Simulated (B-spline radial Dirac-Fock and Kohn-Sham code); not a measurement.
Model: ΔSCF Dirac-Fock with Breit, self-energy and vacuum polarisation, finite nucleus, configuration average. Program: a radial finite-basis atomic code. Free atoms and ions in their tabulated ground configurations, energies from the vacuum level.

Q: Order these levels by binding energy, lowest first.
A. W⁴⁺ 5p3/2
B. Yb⁶⁺ 5p
C. In⁺ 4s
D. Ac³⁺ 5d3/2
E. Os³⁺ 4f7/2
F. Sr⁶⁺ 4s

A: A (90.53 eV), E (92.03 eV), B (112.9 eV), D (114.8 eV), F (123.3 eV), C (147.2 eV).

Values without a named source are computed, but for edge energies of neutral atoms, which are taken from tables.
